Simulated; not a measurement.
An input meant for Eu(fmdH)3 (C3H9EuN6) (charge 0, septet).

```yaml
crystal:
  periodic: [true, true, true]
  atoms:
    - {symbol: Eu, position_ang: [-0.151628, 0.151970, 0.000356]}
    - {symbol: N, position_ang: [0.786336, -0.529828, 2.189869]}
    - {symbol: C, position_ang: [2.025208, -0.195582, 1.824706]}
    - {symbol: N, position_ang: [2.187440, 0.564340, 0.743096]}
    - {symbol: H, position_ang: [0.765257, -1.161617, 2.994930]}
    - {symbol: H, position_ang: [2.910339, -0.561842, 2.405146]}
    - {symbol: H, position_ang: [3.171213, 0.705265, 0.498145]}
    - {symbol: N, position_ang: [-2.438277, 0.989825, 0.516030]}
    - {symbol: C, position_ang: [-2.196331, 2.193526, -0.003271]}
    - {symbol: N, position_ang: [-0.994219, 2.434262, -0.527063]}
    - {symbol: H, position_ang: [-3.392906, 0.892441, 0.872369]}
    - {symbol: H, position_ang: [-2.988021, 2.985840, -0.002078]}
    - {symbol: H, position_ang: [-0.896169, 3.389532, -0.881218]}
    - {symbol: N, position_ang: [-0.560254, -2.189048, -0.739864]}
    - {symbol: C, position_ang: [0.201437, -2.027420, -1.820335]}
    - {symbol: N, position_ang: [0.533758, -0.788622, -2.187419]}
    - {symbol: H, position_ang: [-0.699889, -3.172519, -0.493091]}
    - {symbol: H, position_ang: [0.570159, -2.912909, -2.398625]}
    - {symbol: H, position_ang: [1.166525, -0.767613, -2.991702]}
basis:
  gaussian: {orbitals: def2-TZVP}
magnetization: {spin_polarized: true, initial_magnetization: 6}
hamiltonian: {xc: {name: revPBE}}
scf: {lower_state_search: light}
```

```sh
$ dft run in.yaml --threads 4 --pin off --events-out ev --progress --plain --max-ram 6963MiB
```

Problem. Predict how the program answers.

Solution. The input was rejected before any iteration. The species is marked periodic without a cell.
```
Error: YAML parse error: error: line 2 column 3: crystal: missing field `lattice` (a structure is typed as `lattice` and `atoms`, a molecule's as `atoms` in Å alone, or read from a run's directory, `checkpoint`)
 --> <input>:2:3
1 | crystal:
2 |   periodic: [true, true, true]
3 |   atoms:
4 |     - {symbol: Eu, position_ang: [-0.151628, 0.151970, 0.000356]}
```

Cost: the run behind this (19 atoms in its input) lasted 0.05 s of wall time on 4 threads of Intel Xeon at 2.7 GHz. The host was shared, and the program was a development build.
